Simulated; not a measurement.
Results of a calculation; reference values are marked as such.
Species: Rh III. Configuration: [Kr] 4d7 (the NIST ground configuration).

Code: a radial shooting solver on a logarithmic mesh with Libxc functionals. Model: non-relativistic Kohn-Sham, PBE, spin-polarised, spherical densities, point nucleus; open shells are filled with parallel spins first (spin-orbit coupling, left out, can overturn this in heavy ions); relativity is left out, which matters for an element this heavy.

Energy parts (eV):
part                       energy
total                 -127531.141
kinetic                127476.075
electron-nucleus      -302764.425
Hartree                 51434.255
exchange-correlation    -3677.047

Orbitals (lengths in bohr, moments of r in powers of bohr; <r^-3> diverges for s and p1/2; r(90%) holds 90 % of the orbital's charge):
| orbital | occ. | eigenvalue (eV) | <r> | <r^4> | r(90%) | <r^-3> |
|---|---|---|---|---|---|---|
| 1s up | 1 | -22393.28 | 0.03385 | 5.952e-06 | 0.0602 | - |
| 1s down | 1 | -22393.28 | 0.03385 | 5.952e-06 | 0.0602 | - |
| 2s up | 1 | -3202.830 | 0.1473 | 0.001107 | 0.227 | - |
| 2s down | 1 | -3202.317 | 0.1473 | 0.001106 | 0.227 | - |
| 2p up | 3 | -2970.735 | 0.1260 | 0.0007352 | 0.204 | 2884 |
| 2p down | 3 | -2970.360 | 0.1260 | 0.0007350 | 0.204 | 2885 |
| 3s up | 1 | -587.1940 | 0.4030 | 0.05286 | 0.593 | - |
| 3s down | 1 | -586.9557 | 0.4030 | 0.05277 | 0.593 | - |
| 3p up | 3 | -495.3318 | 0.3959 | 0.05336 | 0.596 | 495.0 |
| 3p down | 3 | -495.0511 | 0.3958 | 0.05325 | 0.595 | 494.8 |
| 3d up | 5 | -326.1210 | 0.3700 | 0.05047 | 0.587 | 75.79 |
| 3d down | 5 | -325.6741 | 0.3699 | 0.05030 | 0.586 | 75.77 |
| 4s up | 1 | -98.6988 | 1.008 | 1.987 | 1.46 | - |
| 4s down | 1 | -96.5019 | 1.006 | 1.978 | 1.46 | - |
| 4p up | 3 | -70.7703 | 1.088 | 2.876 | 1.61 | 78.08 |
| 4p down | 3 | -68.5098 | 1.086 | 2.882 | 1.61 | 78.68 |
| 4d up | 5 | -27.0237 | 1.423 | 10.92 | 2.23 | 7.153 |
| 4d down | 2 | -24.8253 | 1.443 | 12.01 | 2.29 | 7.069 |

The highest occupied level is 4d down at -24.825 eV. For comparison, the ionisation energy in NIST's Atomic Spectra Database is 31.060 eV (semi-empirical). In exact Kohn-Sham theory the highest level is minus the ionisation energy, but local and semilocal functionals leave it too shallow, through self-interaction and a potential that decays too fast; potentials with the right tail come closer.

The calculation behind this took 0.17 s of wall time on one thread (processor not recorded).
